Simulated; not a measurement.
Mean bond length (Å) of eight silicon and germanium compounds: PBE-D3(BJ) beside B3LYP-D3(BJ), computed with an electronic-structure code for isolated molecules in the bases named; differences from unrounded values. The eight are the first of their class met in an unordered collection, after screening for sound electronic states; none was chosen by its value. Each level has its own optimised geometry.

| molecule | basis | B3LYP-D3(BJ) |
|---|---|---|
| C2H6F2Si, SMILES C[SiH2]C(F)F | def2-SVP | 1.394 |
| C₄H₉NSi, SMILES C#C[Si@H](C)NC | def2-SVP | 1.309 |
| FH4NO2Si, SMILES O[Si](N)(O)F | def2-SVP | 1.323 |
| C₃H₁₁FSi₂, SMILES CC([SiH2][SiH2]F)C | def2-SVP | 1.417 |
| C4H9NSi, SMILES C#CCC[SiH2]N | def2-SVP | 1.311 |
| Si(Br)(Me)(OH)2 (CH5BrO2Si), SMILES [Si](Br)(O)(O)C | def2-SVP | 1.406 |
| silylmethoxysilane (CH₈OSi₂), SMILES [SiH3]CO[SiH3] | def2-SVP | 1.469 |
| C3H6Cl2Si, SMILES C/C=C/[SiH](Cl)Cl | def2-SVP | 1.438 |

Estimate the PBE-D3(BJ) values and say how PBE-D3(BJ) differs from B3LYP-D3(BJ) over the set. (The exact figures need the calculation; the answer reports its results.)


```
molecule                                             PBE-D3(BJ)  difference
---------------------------------------------------  ----------  ----------
C2H6F2Si, SMILES C[SiH2]C(F)F                             1.403       0.009
C₄H₉NSi, SMILES C#C[Si@H](C)NC                            1.317       0.008
FH4NO2Si, SMILES O[Si](N)(O)F                             1.333       0.010
C₃H₁₁FSi₂, SMILES CC([SiH2][SiH2]F)C                      1.425       0.008
C4H9NSi, SMILES C#CCC[SiH2]N                              1.320       0.008
Si(Br)(Me)(OH)2 (CH5BrO2Si), SMILES [Si](Br)(O)(O)C       1.415       0.009
silylmethoxysilane (CH₈OSi₂), SMILES [SiH3]CO[SiH3]       1.481       0.011
C3H6Cl2Si, SMILES C/C=C/[SiH](Cl)Cl                       1.446       0.007
```
PBE-D3(BJ) lies below B3LYP-D3(BJ) in 0 and above it in 8 of the eight; the mean signed difference is 0.009 and the largest 0.011 Å.
